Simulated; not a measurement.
Computed with an electronic-structure code on PBE0-D4/def2-TZVP structures; ΔE is electronic, products minus reactants. CBS: MP2 limit from def2 TZ/QZ plus the TZ coupled-cluster correction, frozen cores. This one scheme is used for every species. Functionals use def2-TZVPP. B3LYP here is the variant with VWN-RPA as its local correlation; programs differ in this. Each species was taken in one conformer, which may not be the lowest.

Consider the ligand exchange at a B–N bond: `CBNBN` + `N=CO` → `NB/N=C/O` + `CBN`.

(1) Is it downhill or uphill in electronic energy at CCSD(T)/CBS, and by how much? (Estimate.)

(2) What do these levels give: LDA (SPW92), revPBE-D4, r2SCAN-D4, B3LYP-D4, revPBE, BHLYP, RPA@PBE/def2-TZVPP, HF/def2-SVP, MP2/def2-SVP, CCSD(T)/def2-SVP, HF/def2-QZVPP, MP2/def2-QZVPP? (Estimate.)

Largest T1 diagnostic among the species: 0.015.

## Answers

(1) The calculation gave: Uphill: ΔE = +9.4 kJ/mol.

(2) Computed: LDA (SPW92) 1.2, revPBE-D4 4.0, r2SCAN-D4 3.5, B3LYP-D4 4.4, revPBE 0.7, BHLYP 4.6, RPA@PBE/def2-TZVPP 9.3, HF/def2-SVP 5.6, MP2/def2-SVP 4.3, CCSD(T)/def2-SVP 6.9, HF/def2-QZVPP 6.9, MP2/def2-QZVPP 6.8 kJ/mol.

From BLYP to BHLYP (50 % exact exchange), in def2-TZVPP and without D4, ΔE moves by +4.5 kJ/mol. Leaving LDA and LC-ωPBE aside and taking each functional with its dispersion term where it has one, the values, not all of them listed here, spread over 4.6 kJ/mol, from PBE-D4 to ωB97X-V.

Wall times of runs on species here (6 to 13 atoms): revPBE-D4/def2-TZVPP single point (4 runs), 0.75 to 2.5 s each on 2 to 4 threads; CCSD(T)/def2-QZVPP single point, 9.2 min on 2 threads. They ran on Arm Neoverse V1 or Arm Neoverse V2 (where recorded). Some hosts were shared, so the times are rough. The program was a development build.
